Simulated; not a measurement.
A set of 12 reactions (group exchange), with CCSD(T)/CBS values in kJ/mol:

```json
{"reaction": "`CB([SiH3])[SiH3]` + `OCC=S` → `[SiH3]B([SiH3])C=S` + `CCO`", "ΔE": "-22.6"}
{"reaction": "`O[SiH2]C[Si](O)(O)O` + `O[SiH](Cl)Cl` → `O[SiH2]C[Si](O)(Cl)Cl` + `O[SiH](O)O`", "ΔE": "-1.4"}
{"reaction": "`FCSC[SiH3]` + `CB[SiH3]` → `CB([SiH3])CF` + `[SiH3]CS`", "ΔE": "-40.9"}
{"reaction": "`CC(=S)[NH][AlH2]` + `[SiH3]O[SiH3]` → `[AlH2][SiH2]O[SiH3]` + `CC(N)=S`", "ΔE": "104.6"}
{"reaction": "`CC(C)[O][MgH]` + `CCl` → `[MgH][Cl]` + `COC(C)C`", "ΔE": "-59.0"}
{"reaction": "`CC(=S)[SeH]` + `OC=S` → `OC(=S)[SeH]` + `CC=S`", "ΔE": "-6.8"}
{"reaction": "`C#C[Si](C)(C)Cl` + `C#N` → `C[Si](C)(Cl)C#N` + `C#C`", "ΔE": "-2.2"}
{"reaction": "`O[SiH2][SnH2][SiH3]` + `O=CC(O)S` → `[SiH3][SnH2][SH]` + `O=CC(O)[SiH2]O`", "ΔE": "-80.4"}
{"reaction": "`O[SiH2]S[Si](O)(O)O` + CH₃OH → `OC[Si](O)(O)O` + `O[SiH2]S`", "ΔE": "87.3"}
{"reaction": "`Cl[Si](Cl)(Cl)[SeH]` + `[F][GaH2]` → `[F][GaH][SeH]` + `Cl[SiH](Cl)Cl`", "ΔE": "-51.9"}
{"reaction": "`[GaH2][AsH2]` + `[OH][GaH2]` → `[OH][GaH][GaH2]` + `[AsH3]`", "ΔE": "21.7"}
{"reaction": "`CC(=O)O[SiH](F)F` + `CCC` → `CCCC(C)=O` + `O[SiH](F)F`", "ΔE": "21.7"}
```

Program: an electronic-structure code. Geometries: PBE0-D4/def2-TZVP. ΔE: electronic, gas phase. CBS: MP2 limit from def2 TZ/QZ plus the TZ coupled-cluster correction, frozen cores. This one scheme is used for every species. Functionals use def2-TZVPP. B3LYP here is the variant with VWN-RPA as its local correlation; programs differ in this. def2 core potentials past Kr. For As, Ga, Mg, Se, Sn outer-core shells are correlated without core-valence functions, which leaves a few kJ/mol of doubt a bond. Scalar relativity is left out up to krypton. One conformer a species, not always the lowest. Close contacts that the SMILES don't draw, and that count in the energies: S···B 2.16 Å in `[SiH3]B([SiH3])C=S`.

(1) Give the mean, mean absolute and largest difference (level minus CCSD(T)/CBS, kJ/mol) for: B3LYP-D4, ωB97X-V, PBE, r2SCAN, PBE0, MP2/def2-TZVPP, SCS-MP2/def2-TZVPP, CCSD/def2-TZVPP, CCSD(T)/def2-TZVPP, HF/def2-QZVPP, MP2/def2-QZVPP, SCS-MP2/def2-QZVPP, MP2/CBS(def2), CCSD/CBS(def2). (Estimate.)

The largest T1 diagnostic in the set is 0.021, for `[SiH3]B([SiH3])C=S` (customary mark 0.02).

CCSD(T)/CBS is a level of theory with its own doubt, and the functionals carry their triple-zeta basis error, so these figures describe this set and don't rank the functionals.

Answers

(1) The program gave:
```csv
level,mean,mean absolute,largest
B3LYP-D4,0.3,2.5,9.6
ωB97X-V,-0.3,4.5,11.3
PBE,-1.3,6.3,-24.3
r2SCAN,0.0,3.9,14.7
PBE0,-1.6,5.4,-20.7
MP2/def2-TZVPP,1.2,3.7,11.5
SCS-MP2/def2-TZVPP,0.8,2.5,10.6
CCSD/def2-TZVPP,-1.0,3.5,9.7
CCSD(T)/def2-TZVPP,-0.5,2.0,-6.5
HF/def2-QZVPP,-1.4,11.0,33.3
MP2/def2-QZVPP,1.5,4.1,11.1
SCS-MP2/def2-QZVPP,1.1,2.2,10.2
MP2/CBS(def2),1.7,4.7,10.1
CCSD/CBS(def2),-0.5,2.0,8.8
```

Wall times of runs on species here (3 to 16 atoms): PBE0-D4/def2-TZVPP single point (48 runs), 0.3 to 10 s each on 2 to 4 threads, plus one NVIDIA H100 GPU for 7 of the runs; wB97X-V/def2-TZVPP single point (48 runs), 0.8 to 34 s each on 2 to 4 threads, plus one NVIDIA H100 GPU for 7 of the runs; PBE0-D4/def2-TZVP relaxation (48 runs), 1.3 s to 1.9 min each on 2 to 4 threads, plus one NVIDIA H100 GPU for 7 of the runs; PBE0-D4/def2-TZVP vibrational analysis (33 runs), 3.6 s to 5.4 min each on 2 to 4 threads, plus one NVIDIA H100 GPU for 2 of the runs. They ran on various AMD EPYC, Arm Neoverse and Intel Xeon processors (where recorded). Some hosts and some GPUs were shared with other jobs. The program was a development build.
